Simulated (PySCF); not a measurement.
# Input and output

ErSF (singlet in the valence; each metal's 4f electrons, 11 of them, lie in its core potential, out of spins and levels). PySCF 2.14.0, RKS PBE0, Er lcecp-1-SVP with ECP57, S def2-SVP, F def2-SVP; non-relativistic Hamiltonian with scalar-relativistic core potentials where named; density fitting; no spin-orbit coupling. The geometry is an unrelaxed template.

```python
mol = gto.M(atom='''
Er     0.00000     0.00000     0.00000
S      2.13830     0.00000     0.95700
F     -1.88590     0.00000     0.84400''',
    basis={'Er': 'lcecp-1-SVP', 'S': 'def2-SVP', 'F': 'def2-SVP'},
    ecp={'Er': 'lcecp-1-SVP'},
    charge=0, spin=0)
mf = dft.RKS(mol, xc='PBE0')
mf.grids.atom_grid = (50, 194)  # f atoms: unpruned, at least (60, 302)
mf = mf.density_fit()  # fitting sets: Er AutoAux, S def2-universal-JKFIT, F def2-universal-JKFIT
mf.conv_tol = 1e-08; mf.max_cycle = 55
mf.kernel(dm0)  # dm0: free metal ions and neutral atoms
```

Run from Python with OMP_NUM_THREADS=2; the lines above give its settings. Where DIIS fails, smearing, a level shift and second-order steps follow.
It took 1.9 s on 2 threads of Arm Neoverse V1 (shared host), peak memory 0.32 GiB.

(1) Where do the frontier levels lie, over both spins?

(2) What does the SCF print?

(3) What are the Mulliken charges and spins?

An lcecp potential fixes the number of 4f electrons, so in runs with it no electron can move into or out of that shell.

Results:

(1) HOMO -6.10 eV, LUMO -3.06 eV. The 4f levels lie in the core potential and are missing.

(2) 
```
init E= -547.159258888742
cycle= 1 E= -535.549937596823  delta_E= 11.6  |g|= 1.28  |ddm|=  2.8
cycle= 2 E= -535.300134772395  delta_E= 0.25  |g|= 1.34  |ddm|= 3.38
cycle= 3 E= -535.911962943203  delta_E= -0.612  |g|= 0.26  |ddm|= 2.28
cycle= 4 E= -535.9287615288  delta_E= -0.0168  |g|= 0.146  |ddm|= 0.482
...
cycle= 9 E= -535.933457201545  delta_E= -2.8e-07  |g|= 0.000118  |ddm|= 0.0024
cycle= 10 E= -535.933457207603  delta_E= -6.06e-09  |g|= 2.83e-05  |ddm|= 0.000327
Extra cycle  E= -535.933457206776  delta_E= 8.27e-10  |g|= 5.46e-05  |ddm|= 0.00014
converged SCF energy = -535.933457206776
```

(3) 
```json
{"atom": "Er1", "charge (e)": "0.852", "spin (e)": "0.000"}
{"atom": "S2", "charge (e)": "-0.402", "spin (e)": "0.000"}
{"atom": "F3", "charge (e)": "-0.450", "spin (e)": "0.000"}
```
The spin of the 4f electrons in the core isn't counted.
